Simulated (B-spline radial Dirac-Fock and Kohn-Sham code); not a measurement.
## Dipole and non-dipole photoemission parameters of Th⁺ 4f5/2

System: thorium as Th⁺ in the configuration [Rn] 6d1 7s2; threshold 366.1 eV (orbital energy of the model). Level of theory: Dirac-Hartree-Slater photoionisation with a Latter tail; cross sections with all multipoles, angular parameters from the dipole term and its interference with E2; a B-spline atomic structure program.

```
hν (eV)  σ (kb)      β       γ      δ
    415     622  1.453   0.038  0.000
    600    1670  0.345  -0.027  0.005
    658    1510  0.399  -0.032  0.008
    786    1150  0.539  -0.037  0.016
    809    1090  0.563  -0.037  0.018
    878     930  0.628  -0.035  0.022
   1000     702  0.726  -0.026  0.030
   1020     671  0.739  -0.024  0.031
   2000     109  1.039   0.190  0.084
   2200    81.0  1.056   0.246  0.093
   2660    44.2  1.073   0.374  0.113
   2800    37.4  1.074   0.412  0.119
   3090    27.0  1.073   0.489  0.130
   4000    11.1  1.050   0.713  0.166
   4180       ?      ?       ?      ?
   4780    5.85  1.019   0.881  0.196
   4950    5.15  1.012   0.915  0.202
   5060    4.75  1.007   0.936  0.206
   5210    4.27  1.001   0.964  0.212
   7260    1.21  0.914   1.292  0.286
   7540    1.05  0.903   1.330  0.296
  11800   0.173  0.764   1.758  0.440
  15000  0.0634  0.686   1.972  0.540
```

Q: Give the values at 4180 eV.

A: σ = 9.48 kb, β = 1.043, γ = 0.754, δ = 0.173.

Values without a named source are computed, but for edge energies of neutral atoms, which are taken from tables.
